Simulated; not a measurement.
Results of a calculation; reference values are marked as such.
Polarisability of neutral lawrencium, [Rn] 5f14 7s2 7p1, at imaginary frequency. Code: a radial shooting solver on a logarithmic mesh with Libxc functionals. Model: scalar-relativistic Kohn-Sham, LDA (Slater exchange, Perdew-Wang correlation), spin-unpolarised, spherical densities, finite nucleus; Fermi nuclear charge, rms radius 5.95 fm (estimated from 0.836 A^(1/3) + 0.57 fm). Response by self-consistent Sternheimer equations with the Hartree and adiabatic LDA kernel, the relativistic mass of each level held fixed and spin-orbit coupling left out.

w (hartree),alpha1(iw) (bohr^3)
0.00266,181.1
0.0143,176.1
0.0360,154.2
0.0697,116.6
0.118,80.36
0.186,52.60
0.280,33.16
0.413,20.50
0.605,12.70
0.892,7.950
1.35,4.931
2.12,2.882
3.59,1.471
6.94,0.5720
17.5,0.1276

Static values: alpha1 = 181.3 bohr^3 (26.87 angstrom^3; uncoupled 187.0). C6 = 2676, triple-dipole C9 = 327000 atomic units. One-pole (London) frequency 4 C6 / (3 alpha1^2) = 0.109 hartree, against 0.073 for minus the highest occupied eigenvalue. Recommended static value: 320 bohr^3 (Schwerdtfeger and Nagle, 2023 table).

Beside tabulated values, note that spin-unpolarised runs miss the spin-polarisation part of the exchange energy of open shells.

The calculation behind this needed 1.4 s on one thread (processor not recorded).
